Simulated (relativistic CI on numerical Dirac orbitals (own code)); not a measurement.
**Electric-dipole transitions in Lv XIII**

These numbers are calculated, not measured: Dirac-Coulomb-Breit CI, orbitals from a KLI potential per configuration, a model potential for QED, unscaled Slater integrals (own radial code, finite nucleus).

Configurations in the expansion (outside the closed core [Xe] 4f14 5d10 5f14): 6s2.6p6.6d4, 6s2.6p6.6d3.7s, 6s2.6p6.6d3.6f, 6s2.6p5.6d5, 6s2.6p6.6d3.7p, 6s2.6p6.6d2.7s.7p, 6s2.6p6.6d2.6f.7s, 6s2.6p6.6d3.6g, 6s2.6p6.6d3.8s, 6s2.6p6.6d2.5g.7p, 6s2.6p6.6d2.7s2, 6s2.6p6.6d.6f.7s2, 6s2.6p6.6d.7s2.7p, 6s2.6p6.6d.6g.7s2, 6s2.6p6.6d.7s2.8s, 6p6.6d6, 6p5.6d7. Double excitations out of closed p, d and f shells are left out; levels of such configurations are missing from the list, as are those of other unlisted configurations, and high levels can miss mixing partners.

| λ vac (Å) | Lower | Upper | A (s⁻¹) | log gf | S velocity/length |
| --- | --- | --- | --- | --- | --- |
| 193.84 | 6s2.6p6.6d4 5D_1 [2] | 6s2.6p6.6d3.6f 3P°_2 [126] | 2.25e+10 | -0.20 | 0.73 |
| 198.88 | 6s2.6p6.6d4 3F_4 [4] | 6s2.6p6.6d3.6f 3H°_5 [127] | 2.13e+10 | 0.14 | 0.72 |
| 208.44 | 6s2.6p6.6d4 3H_5 [10] | 6s2.6p6.6d3.7p 3G°_4 [159] | 3.68e+10 | 0.33 | 0.83 |
| 209.85 | 6s2.6p6.6d4 3H_6 [12] | 6s2.6p6.6d3.7p 3G°_5 [165] | 4.74e+10 | 0.54 | 0.83 |
| 211.08 | 6s2.6p6.6d4 3F_4 [4] | 6s2.6p6.6d3.7p 3G°_3 [112] | 4.03e+10 | 0.28 | 0.83 |
| 211.55 | 6s2.6p6.6d4 3F_3 [5] | 6s2.6p6.6d3.7p 3D°_2 [113] | 2.96e+10 | 0.00 | 0.85 |
| 262.92 | 6s2.6p6.6d4 3H_5 [10] | 6s2.6p6.6d3.7p 3G°_5 [99] | 1.09e+10 | 0.09 | 0.61 |
| 264.08 | 6s2.6p6.6d4 5D_1 [2] | 6s2.6p6.6d3.7p 3D°_2 [79] | 1.24e+10 | -0.19 | 0.60 |
| 266.32 | 6s2.6p6.6d4 3H_4 [8] | 6s2.6p6.6d3.7p 5D°_4 [94] | 1.89e+10 | 0.26 | 0.61 |
| 266.32 | 6s2.6p6.6d4 3H_6 [12] | 6s2.6p6.6d3.7p 3G°_5 [99] | 1.50e+10 | 0.24 | 0.61 |
| 268.97 | 6s2.6p6.6d4 3F_4 [4] | 6s2.6p6.6d3.7p 3F°_4 [83] | 2.56e+10 | 0.40 | 0.61 |
| 269.58 | 6s2.6p6.6d4 3P_0 [1] | 6s2.6p6.6d3.7p 3D°_1 [64] | 2.28e+10 | -0.13 | 0.62 |
| 270.86 | 6s2.6p6.6d4 3H_6 [12] | 6s2.6p6.6d3.7p 3I°_6 [96] | 1.40e+10 | 0.30 | 0.64 |
| 271.15 | 6s2.6p6.6d4 5D_2 [7] | 6s2.6p6.6d3.7p 5F°_3 [89] | 1.32e+10 | 0.01 | 0.63 |
| 271.66 | 6s2.6p6.6d4 5D_2 [3] | 6s2.6p6.6d3.7p 3F°_3 [81] | 1.28e+10 | 0.00 | 0.62 |
| 271.80 | 6s2.6p6.6d4 3F_4 [4] | 6s2.6p6.6d3.7p 3F°_3 [81] | 1.10e+10 | -0.07 | 0.62 |
| 274.07 | 6s2.6p6.6d4 1I_6 [24] | 6s2.6p6.6d3.7p 3G°_5 [117] | 1.79e+10 | 0.35 | 0.64 |
| 321.03 | 6s2.6p6.6d3.7s 5F_3 [36] | 6s2.6p6.6d3.7p 5G°_4 [139] | 2.84e+10 | 0.60 | 0.81 |
| 324.79 | 6s2.6p6.6d3.7s 3G_5 [41] | 6s2.6p6.6d3.7p 3H°_6 [162] | 3.07e+10 | 0.80 | 0.78 |
| 328.09 | 6s2.6p6.6d3.7s 5F_2 [33] | 6s2.6p6.6d3.7p 3G°_3 [112] | 2.81e+10 | 0.50 | 0.81 |

Terms are leading LS components. Brackets give the number of a level in order of energy, since labels repeat. The list gives strong lines, with weight on those to low levels, among the lowest 200 of 1847 levels, so that lines to higher ones, which can be the strongest, are missing. Levels whose partners in the same complex of configurations lie outside the list can be far off, and so can their lines. Rates are taken at the computed energies, electric ones in the length gauge. A velocity-to-length ratio far from 1 marks an uncertain rate.

At this charge energies of transitions that change n are usually good to better than 1 %, and those within a shell (Δn = 0) to a few per cent. Terms inside the open d or f shell come out 10 to 20 % too wide with unscaled integrals. Levels and lines within the n = 5 or 6 shells can be off by up to 10 % or somewhat more, and those that change n by about 2 %, since core polarisation is missing.

LS names give the leading component of a level, which can be under half, so a name can repeat, a term be missing and a line seem to break the LS rules.

The run behind this took 4.8 s (wall time) on one thread of Arm Neoverse N1. The host was shared, so the time is rough.
